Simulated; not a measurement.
Polarisability of the astatine ion At5+, [Hg], at imaginary frequency. Method: scalar-relativistic Kohn-Sham, LDA (Slater exchange, Perdew-Wang correlation), spin-polarised, spherical densities, finite nucleus; Fermi nuclear charge, rms radius 5.5391 fm; computed with a radial shooting solver on a logarithmic mesh with Libxc functionals. Response by self-consistent Sternheimer equations with the Hartree and adiabatic LDA kernel, the relativistic mass of each level held fixed and spin-orbit coupling left out.

| w (hartree) | alpha1(iw) (bohr^3) | alpha2(iw) (bohr^5) |
|---|---|---|
| 0.00266 | 5.630 | 10.80 |
| 0.0143 | 5.629 | 10.80 |
| 0.0360 | 5.621 | 10.79 |
| 0.0697 | 5.594 | 10.77 |
| 0.118 | 5.529 | 10.73 |
| 0.186 | 5.389 | 10.62 |
| 0.280 | 5.122 | 10.41 |
| 0.413 | 4.673 | 9.995 |
| 0.605 | 4.021 | 9.235 |
| 0.892 | 3.229 | 7.965 |
| 1.35 | 2.409 | 6.148 |
| 2.12 | 1.628 | 4.069 |
| 3.59 | 0.9139 | 2.206 |
| 6.94 | 0.3716 | 0.8655 |
| 17.5 | 0.09321 | 0.1778 |

Static values: alpha1 = 5.630 bohr^3 (0.8343 angstrom^3; uncoupled 10.35), alpha2 = 10.80 bohr^5, alpha3 = 50.78 bohr^7. C6 = 28.10, C8 = 315.2, triple-dipole C9 = 105.6 atomic units. One-pole (London) frequency 4 C6 / (3 alpha1^2) = 1.182 hartree, against 2.552 for minus the highest occupied eigenvalue.

The run behind this took 1.8 s of wall time on one thread (processor not recorded).
